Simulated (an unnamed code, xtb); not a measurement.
Molecule: CdI₂, charge 0, multiplicity 1. SMILES: [I][Cd][I]

Atoms: Cd1, I2, I3. Bonds: Cd1-I2, Cd1-I3.

Optimised bond lengths (Å) and angles (degrees) at several levels: GFN1-xTB with xtb; GFN2-xTB with xtb; B3LYP-D3(BJ)/def2-TZVP with the unnamed code.

```json
[
 {"coordinate": "Cd1-I2", "GFN1-xTB": "2.638", "GFN2-xTB": "[?]", "B3LYP-D3(BJ)/def2-TZVP": "2.612"},
 {"coordinate": "I2-Cd1-I3", "GFN1-xTB": "180.0", "GFN2-xTB": "[?]", "B3LYP-D3(BJ)/def2-TZVP": "180.0"}
]
```

Task: Some entries are withheld; supply them.

Result: 
- Cd1-I2, GFN2-xTB: 2.635
- I2-Cd1-I3, GFN2-xTB: 142.4
